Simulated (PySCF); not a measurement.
Geometry (Å), X unknown:
```
atom      x      y      z
  X1  -0.03   0.07   1.76
  C2  -0.08   0.14   3.74
  O3  -0.10   0.18   4.87
  N4   0.01  -0.01  -0.25
 Si5   1.09   1.04  -1.10
 Si6  -1.02  -1.14  -1.04
  H7   2.13   0.30  -1.90
  H8   1.83   1.91  -0.12
  H9   0.39   1.96  -2.06
 H10  -1.96  -0.49  -2.02
 H11  -1.87  -1.86  -0.03
 H12  -0.27  -2.19  -1.81
```

Total charge 0, multiplicity 1, PBE0-D3(BJ)/def2-SVP geometry.

GIAO shieldings of the other atoms, PBE0, x2c-TZVPall-2c with free s on X and pcSseg-1 elsewhere, two-component X2C with screened spin–orbit coupling, gas phase (PySCF).

```json
{"atoms": "O3", "spin-free (ppm)": "-63.5", "with spin–orbit (ppm)": "-62.7"}
{"atoms": "N4", "spin-free (ppm)": "249.7", "with spin–orbit (ppm)": "246.4"}
{"atoms": "C2", "spin-free (ppm)": "5.6", "with spin–orbit (ppm)": "2.2"}
{"atoms": "H7/H8/H9/H10/H11/H12", "spin-free (ppm)": "26.31", "with spin–orbit (ppm)": "26.28"}
```

The difference holds spin–orbit coupling.

Q: What is X, and roughly what is its own shielding with spin–orbit coupling?

A: X is silver (Ag); σ = 3780 ppm at X1. The compound is SMILES [O+]#[C-]->[Ag][N]([SiH3])[SiH3], CH$_{6}$AgNOSi$_{2}$.

Time and hardware: of two timed runs behind this (inputs of 12 atoms), the shorter needed 72 s of wall time and the longer 4.5 min, on one thread of Arm Neoverse V1. The hosts were shared with other jobs, which can slow a run.
